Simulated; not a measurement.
Reactions of `[NH2][Zn][AlH][F]`.

Gas-phase electronic energies from the program, PBE0-D4/def2-TZVP geometries. CBS: MP2 limit from def2 TZ/QZ plus the TZ coupled-cluster correction, frozen cores. Functionals use def2-TZVPP. For Br outer-core shells are correlated without core-valence functions, which leaves a few kJ/mol of doubt a bond. Scalar relativity is left out up to krypton. Each species was taken in one conformer, which may not be the lowest.

| reaction | ωB97M-V (eV) | r2SCAN-D4 (eV) | HF/CBS(def2) (eV) |
| --- | --- | --- | --- |
| `[NH2][Zn][AlH][F]` + `BC(=C)C` → `B[C](=C)[AlH][F]` + `[CH3][Zn][NH2]` | 0.10 | 0.12 | 0.22 |
| `[NH2][Zn][AlH][F]` + `BN(C)C` → `C[N](C)[AlH][F]` + `[BH2][Zn][NH2]` | 1.26 | 1.22 | 1.25 |
| `[NH2][Zn][AlH][F]` + `C[SiH2]Br` → `[NH2][Zn][Br]` + `C[SiH2][AlH][F]` | -0.03 | -0.09 | -0.26 |
| `[NH2][Zn][AlH][F]` + `FCOC(F)[SiH3]` → `[NH2][Zn][O]CF` + `[F][AlH][CH](F)[SiH3]` | -0.51 | -0.54 | -0.50 |
| `[NH2][Zn][AlH][F]` + `OB(F)O[SiH3]` → `[NH2][Zn][O][SiH3]` + `O[B](F)[AlH][F]` | 1.47 | 1.45 | 1.56 |
| `[NH2][Zn][AlH][F]` + `ClC1=C(Br)C1` → `[NH2][Zn][AlH][Cl]` + `FC1=C(Br)C1` | 0.52 | 0.54 | 0.44 |
| `[NH2][Zn][AlH][F]` + `[SiH3]S` → `[F][AlH][S][SiH3]` + `[NH2][ZnH]` | -0.91 | -0.94 | -0.86 |
| `[NH2][Zn][AlH][F]` + `FCCF` → `[NH2][Zn][CH2]F` + `F[CH2][AlH][F]` | 0.79 | 0.81 | 1.03 |

Q: Give the CCSD(T)/CBS values in the same order. (Best estimate.)

A: The calculation gave: 0.08, 1.24, -0.14, -0.60, 1.35, 0.63, -0.91, 0.80 eV.

Largest T1 diagnostic: 0.016, for `[NH2][ZnH]`.

Wall times of runs on species here (5 to 12 atoms): PBE0-D4/def2-TZVPP single point (25 runs), 1.1 to 6 s each on 2 to 4 threads; PBE0-D4/def2-TZVP vibrational analysis (22 runs), 24 s to 5 min each on 2 to 4 threads, plus one NVIDIA H100 GPU for one of the runs. They ran on various AMD EPYC, Arm Neoverse and Intel Xeon processors (where recorded). Some hosts and some GPUs were shared, so the times are rough. The program was a development build.
